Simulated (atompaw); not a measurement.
# Cu: PAW (atompaw) pseudisation with PBE, scalar-relativistic reference atom.

* Element: Cu (Z = 29)
* Generator: atompaw 4.2.0.5
* Type: PAW
* Functional: PBE
* Relativity: scalar-relativistic
* Frozen core: [Ne]
* Valence charge: 19
* Reference configuration: 3s2 3p6 3d10 4s0.5 4p0 (charge +0.5)
* Partial waves: 3s (bound); 4s (bound); 3p (bound); 4p (bound, empty); 3d (bound); 3d channel at 4.45 Ry
* Local potential: troulliermartins scheme with l = 3 at 0 Ry, radius 0.95 bohr
* Core correction: smooth core density matched at 0.95 bohr
* Augmentation charge: sinc compensation charge, radius 1.40 bohr; PAW radius 1.45 bohr; waves and projectors: bloechl

All-electron outer shells of the reference configuration (PBE, scalar-relativistic, ld1.x):

```json
{"shell": "2p", "level (eV)": "-920.96", "outermost node (bohr)": "–", "outermost maximum (bohr)": "0.16"}
{"shell": "3s", "level (eV)": "-118.78", "outermost node (bohr)": "0.29", "outermost maximum (bohr)": "0.61"}
{"shell": "3p", "level (eV)": "-76.24", "outermost node (bohr)": "0.26", "outermost maximum (bohr)": "0.62"}
{"shell": "3d", "level (eV)": "-9.13", "outermost node (bohr)": "–", "outermost maximum (bohr)": "0.60"}
{"shell": "4s", "level (eV)": "-8.10", "outermost node (bohr)": "0.89", "outermost maximum (bohr)": "2.19"}
{"shell": "4p", "level (eV)": "-3.42", "outermost node (bohr)": "0.97", "outermost maximum (bohr)": "3.10"}
```

Task: Estimate the cutoffs (Ry, on a coarse ladder) from which the occupation-weighted sum of valence levels, in a spherical-Bessel basis at the reference potential, stays within 10 and 1 mRy of its value at 400 Ry.

Result: 230 Ry and 300 Ry.

Task: What does a ghost test show?

Result: No extra level below or beside the all-electron valence levels (s, p, d, f tested).

Task: Is the overlap operator S = 1 + Σ q|β⟩⟨β| positive definite (Bessel basis up to 400 Ry)?

Result: Yes: its lowest eigenvalue is 0.25 (s channel).

The atompaw run behind this took 2.9 s (wall time) on one thread (processor not recorded).
